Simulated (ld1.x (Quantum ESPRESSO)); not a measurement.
**What one change does to a pseudopotential (radium (Ra), TM)**

```json
{
 "Element": "Ra (Z = 88)",
 "Generator": "ld1.x (Quantum ESPRESSO) 7.5",
 "Type": "norm-conserving Troullier–Martins (Kleinman–Bylander form)",
 "Functional": "PBE",
 "Relativity": "scalar-relativistic",
 "Frozen core": "[Rn]",
 "Valence charge": "2",
 "Reference configuration": "6d0.5 7s1.5 7p0",
 "Partial waves": "7p (bound, empty): rc 3.40 bohr; 6d (bound): rc 4.20 bohr; 7s (bound): rc 3.60 bohr",
 "Local potential": "the s channel",
 "Core correction": "a·sin(br)/r model core, default radius (core density twice the valence density)"
}
```

Change: wave 7p (bound): rc 3.40 bohr becomes 7p (bound): rc 4.92 bohr.

Cutoffs: the cutoffs (Ry, on a coarse ladder) from which the occupation-weighted sum of valence levels, in a spherical-Bessel basis at the reference potential, stays within 10 and 1 mRy of its value at 400 Ry; they do not see the model core or the augmentation charge, which bear on the density cutoff. Errors are all-electron minus pseudo energies relative to the spin-unpolarised reference configuration.

**Question.** What does the change do?

**Answer.** Both files are so soft that the ladder of cutoffs tells neither apart; the bound ghost in p disappears; of the 7 tests that both files solve, the error grows in 2 and shrinks in 0 by more than 15 % and 0.3 meV (median size 12.5 → 12.5 meV).

```csv
quantity,base,changed
"cutoff, loose",6 Ry,6 Ry
"cutoff, tight",8 Ry,8 Ry
bound ghosts,p,none
"error for 6d0 7s2 7p0, meV [ΔE -0.99 eV]",-0.8,-0.8
"error for 6d0 7s1 7p0, meV [ΔE 4.46 eV]",-19,-19
"error for 6d0 7s1.5 7p0, meV [ΔE 1.18 eV]",-5.1,-5.1
"error for 6d0 7s0 7p1, meV [ΔE 7.52 eV]",-39,-78
"error for 6d0 7s0 7p2, meV [ΔE 3.82 eV]",-32,-89
"error for 6d1 7s1 7p0, meV [ΔE 0.99 eV]",-3.4,-3.4
"error for 6d1 7s0 7p0, meV [ΔE 6.09 eV]",-12,-12
```

Base: The cutoffs count occupied waves only; the empty 7p level needs 21 Ry at the loose tolerance. A true bound ghost makes a file unfit for plane-wave use even where its test errors are small: the radial tests pick states by their node count and pass the ghost by.

Run times: two timed runs behind this took 1.6 s of wall time each, on one thread (processor not recorded).
